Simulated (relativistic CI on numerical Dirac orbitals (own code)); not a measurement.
# U4+: 4f photoemission

Computed with this model: Dirac-Coulomb-Breit CI, separate exchange-only KLI orbitals for each configuration, model QED, valence Slater integrals scaled by 0.8, multiplet model of photoemission in the sudden approximation; configurations [Rn] 5f2 → [Xe] 4f13 5d10 5f2 6s2 6p6; 80 K; Lorentzian 0.7 eV and Gaussian 0.6 eV FWHM. Energies are those of the free ion, without screening or charge transfer. The energies are binding energies and can lie tens of eV above those of solids. S is read from ⟨S²⟩ = S(S + 1).

Computed curve for free ion, scaled to 100 at the maximum (points under 2 are left out and the grid is thinned):

(Energy (eV), Intensity): (424.0, 2.1), (424.3, 2.5), (424.6, 3.1), (424.9, 3.9), (425.2, 5.0), (425.5, 6.9), (425.9, 11.6), (426.2, 19.6), (426.5, 36.1), (426.8, 63.3), (427.1, 89.4), (427.4, 100.0), (427.7, 93.8), (428.0, 74.2), (428.3, 53.1), (428.6, 38.1), (428.9, 26.9), (429.2, 17.9), (429.6, 10.1), (429.9, 7.0), (430.2, 5.1), (430.5, 4.0), (430.8, 3.2), (431.1, 2.7), (431.4, 2.4), (431.7, 2.2), (432.0, 2.2), (432.3, 2.4), (432.6, 3.0), (432.9, 3.6), (433.3, 3.3), (433.6, 2.5), (433.9, 2.0), (434.9, 2.1), (435.2, 2.4), (435.5, 2.9), (435.8, 3.5), (436.1, 4.5), (436.4, 6.3), (436.7, 9.5), (437.0, 16.3), (437.3, 30.6), (437.7, 57.5), (438.0, 67.2), (438.3, 65.7), (438.6, 55.8), (438.9, 41.7), (439.2, 31.5), (439.5, 24.4), (439.8, 16.6), (440.1, 10.2), (440.4, 6.5), (440.7, 4.5), (441.0, 3.3), (441.4, 2.4), (447.9, 2.4), (448.2, 4.1), (448.5, 5.1), (448.8, 3.9), (449.1, 2.2)

The ground state has S = 0.93, and the centroid lies at 432.34 eV.
